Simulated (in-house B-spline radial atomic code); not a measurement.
Ionisation energies along the 70-electron series, configuration [Xe] 4f14 5d2, as differences of self-consistent energies. NIST's values go from ground level to ground level; the uncertainty of those that are theory runs from under 0.1 % in few-electron ions to several per cent in heavy many-electron ones. Computed with a radial B-spline atomic code at the basis-set limit: non-relativistic Hartree-Fock, average of the configuration, point nuclei.

For ions that NIST doesn't list, the configuration is carried over from the isoelectronic series.

This level leaves out relativity, spin-orbit splitting included, which matters for heavy ions.

| ion | configuration after | ionisation energy (eV) | IE/(q+1)² (eV) | -ε less Coulomb ΔSCF (eV) | tabulated value (eV) | tabulated kind | computed minus tabulated (eV) |
| --- | --- | --- | --- | --- | --- | --- | --- |
| Md31+ | [Xe] 4f14 5d1 | 946.0 | 0.92387 | 0.62359 | 958 | tabulated theory | -12.0 |
| No32+ | [Xe] 4f14 5d1 | 995.5 | 0.91413 | 0.62684 | 1010 | tabulated theory | -14.5 |
| Lr33+ | [Xe] 4f14 5d1 | ? | ? | ? | ? | tabulated theory | ? |
| Rf34+ | [Xe] 4f14 5d1 | ? | ? | ? | ? | tabulated theory | ? |
| Db35+ | [Xe] 4f14 5d1 | 1150.5 | 0.88776 | 0.63625 | 1168 | tabulated theory | -17.5 |
| Sg36+ | [Xe] 4f14 5d1 | ? | ? | ? | ? | tabulated theory | ? |
| Bh37+ | [Xe] 4f14 5d1 | 1259.5 | 0.87223 | 0.64224 | 1280 | tabulated theory | -20.5 |
| Hs38+ | [Xe] 4f14 5d1 | 1315.7 | 0.86499 | 0.64516 | 1338 | tabulated theory | -22.3 |
| Mt39+ | [Xe] 4f14 5d1 | 1372.9 | 0.85808 | 0.64803 | 1397 | tabulated theory | -24.1 |
| Ds40+ | [Xe] 4f14 5d1 | 1431.3 | 0.85146 | 0.65084 | 1457 | tabulated theory | -25.7 |
| Rg41+ | [Xe] 4f14 5d1 | 1490.8 | 0.84512 | 0.65361 | - | - | - |

Question: Fill in the row of Lr33+.

Answer: ionisation energy (eV): 1046.1; IE/(q+1)² (eV): 0.90489; -ε less Coulomb ΔSCF (eV): 0.63003; tabulated value (eV): 1061; computed minus tabulated (eV): -14.9.

Question: Fill in the row of Rf34+.

Answer: ionisation energy (eV): 1097.7; IE/(q+1)² (eV): 0.89611; -ε less Coulomb ΔSCF (eV): 0.63317; tabulated value (eV): 1114; computed minus tabulated (eV): -16.3.

Question: Fill in the row of Sg36+.

Answer: ionisation energy (eV): 1204.5; IE/(q+1)² (eV): 0.87981; -ε less Coulomb ΔSCF (eV): 0.63927; tabulated value (eV): 1223; computed minus tabulated (eV): -18.5.

Time and hardware: 22 timed runs behind this needed 0.07 to 0.25 s of wall time each (median 0.11 s), on one thread (processor not recorded).
